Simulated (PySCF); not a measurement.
**Finite-field polarisability of As⁻ (arsenic, charge -1)**

[Ar] 3d10 4s2 4p4, high-spin 3P determinant. All numbers are calculated (PySCF 2.14, scalar relativity through the core potential, in aug-cc-pwCVTZ-PP with ECP10MDF). Frozen: 3s2 3p6 3d10. Energy changes in a uniform field (μhartree):

| axis | F (au) | HF | MP2 | CCSD | CCSD(T) |
| --- | --- | --- | --- | --- | --- |
| x | 0.0018 | -104.885 | -112.264 | -112.931 | -115.211 |
| x | 0.0036 | -419.863 | -449.442 | -452.144 | -461.288 |
| y | 0.0013 | -102.363 | -107.516 | -109.316 | -112.518 |
| y | 0.0026 | -410.973 | -429.236 | -437.950 | -450.493 |

By symmetry the remaining axis equals x.

Task: Derive α along x at CCSD(T) from the two fields.

Result: With ΔE = −αF²/2 − γF⁴/24, α = −(16 ΔE(F) − ΔE(2F))/(6F²) = 71.10 bohr³.

Task: And the mean polarisability at each level?

Result: The components xx, yy, zz at CCSD(T) are 71.10, 133.1, 71.10, the third axis being equal by symmetry to one of the two computed. Means: HF 83.48, MP2 88.63, CCSD 89.56, CCSD(T) 91.77 bohr³.

The polarisability of an anion needs two sets of diffuse s and p functions; this basis lacks them, so these values show the method and not the converged property.
